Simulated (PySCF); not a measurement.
Al2Br2H4, neutral, multiplicity 1. Atoms are numbered in the order given.

```xyz
8

Al     1.7252     0.0000     0.0143
Al    -1.7252     0.0000     0.0143
Br     0.0000     1.7953    -0.0066
H      2.4367     0.0000    -1.3873
H      2.4012     0.0000     1.4333
Br     0.0000    -1.7953    -0.0066
H     -2.4367     0.0000    -1.3873
H     -2.4012     0.0000     1.4333
```
Charge 0, spin multiplicity 1.

Geometry: B3LYP-D3(BJ)/def2-SVP. The isomer is the one that the SMILES or the coordinates give; other isomers of the formula were not compared.

The numbers are results of TDDFT-ωB97X/def2-SVPD run with PySCF, not measurements.

Vertical excitations. The molecule is in vacuum. State labels are in the subgroup C2v.

```json
[
 {"state": "S1", "symmetry": "B2", "energy (eV)": "6.51", "λ (nm)": "190", "f": "0.000", "main pairs": "HOMO→LUMO 83 %"},
 {"state": "S2", "symmetry": "B1", "energy (eV)": "7.00", "λ (nm)": "177", "f": "0.000", "main pairs": "HOMO→LUMO+1 78 %"},
 {"state": "S3", "symmetry": "A2", "energy (eV)": "7.02", "λ (nm)": "177", "f": "0.000", "main pairs": "HOMO−1→LUMO 66 %, HOMO→LUMO+5 24 %"},
 {"state": "S4", "symmetry": "A1", "energy (eV)": "7.31", "λ (nm)": "170", "f": "0.012", "main pairs": "HOMO→LUMO+2 47 %, HOMO−1→LUMO+1 20 %, HOMO→LUMO+3 16 %"},
 {"state": "S5", "symmetry": "A2", "energy (eV)": "7.47", "λ (nm)": "166", "f": "0.000", "main pairs": "HOMO−2→LUMO 88 %"},
 {"state": "S6", "symmetry": "A1", "energy (eV)": "7.69", "λ (nm)": "161", "f": "0.034", "main pairs": "HOMO−3→LUMO 78 %"},
 {"state": "S7", "symmetry": "A2", "energy (eV)": "7.80", "λ (nm)": "159", "f": "0.000", "main pairs": "HOMO−3→LUMO+1 77 %"},
 {"state": "S8", "symmetry": "A1", "energy (eV)": "8.07", "λ (nm)": "154", "f": "0.167", "main pairs": "HOMO−1→LUMO+1 39 %, HOMO→LUMO+2 29 %, HOMO→LUMO+4 14 %, HOMO→LUMO+3 7 %"},
 {"state": "S9", "symmetry": "A1", "energy (eV)": "8.10", "λ (nm)": "153", "f": "0.000", "main pairs": "HOMO−4→LUMO 92 %"},
 {"state": "S10", "symmetry": "A1", "energy (eV)": "8.22", "λ (nm)": "151", "f": "0.000", "main pairs": "HOMO−2→LUMO+1 84 %"},
 {"state": "T1", "symmetry": "B2", "energy (eV)": "6.23", "λ (nm)": "199", "f": "0", "main pairs": "HOMO→LUMO 78 %"},
 {"state": "T2", "symmetry": "A2", "energy (eV)": "6.62", "λ (nm)": "187", "f": "0", "main pairs": "HOMO−1→LUMO 62 %, HOMO→LUMO+5 24 %"},
 {"state": "T3", "symmetry": "B1", "energy (eV)": "6.75", "λ (nm)": "184", "f": "0", "main pairs": "HOMO→LUMO+1 72 %"},
 {"state": "T4", "symmetry": "A1", "energy (eV)": "6.98", "λ (nm)": "178", "f": "0", "main pairs": "HOMO→LUMO+2 34 %, HOMO−1→LUMO+1 28 %, HOMO→LUMO+3 17 %"}
]
```
Triplets are in the Tamm–Dancoff approximation, which puts them higher than full response would, so one can lie above its singlet here.
